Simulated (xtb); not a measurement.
C₃H₆BNO₂, SMILES C1N=COCB1O. All values are semi-empirical tight-binding results from xtb (GFN2-xTB unless named), good for trends rather than for accurate numbers. Geometry: GFN2-xTB. This is a generated structure with no PubChem entry under its InChIKey; it may be hypothetical. The values are those of a single conformer.

Problem. Estimate the properties. (Estimate from the structure and the level; the computed values follow.)

Solution. 
- orbital gap: 3.99 eV
- dipole moment: 3.94 D
- zero-point energy: 60.5 kcal/mol
- G − E(el) at 298.15 K (modified RRHO): 41.1 kcal/mol
- static polarisability (D4 model): 61.7 bohr³
- solvation energy, GFN2-xTB/ALPB(water): -7.5 kcal/mol
- solvation energy, GFN2-xTB/ALPB(toluene): -6.0 kcal/mol

Problem. Give the IR lines (harmonic; lines under 4 % of the strongest left out, lines within 3 cm⁻¹ merged). (An estimate is asked for; the answer gives what the named calculation found.)

Solution. ν (cm⁻¹): 473 (w), 581 (m), 725 (m), 844 (w), 879 (w), 905 (m), 940 (m), 1001 (m), 1117 (m), 1167 (vs), 1190 (w), 1246 (w), 1277 (w), 1320 (w), 1365 (s), 1749 (vs), 2869 (w), 2900 (w), 2909 (w), 2944 (w), 3026 (w) (against the strongest line: vs over 80 %, s over 45 %, m over 15 %, w over 4 %, vw less)
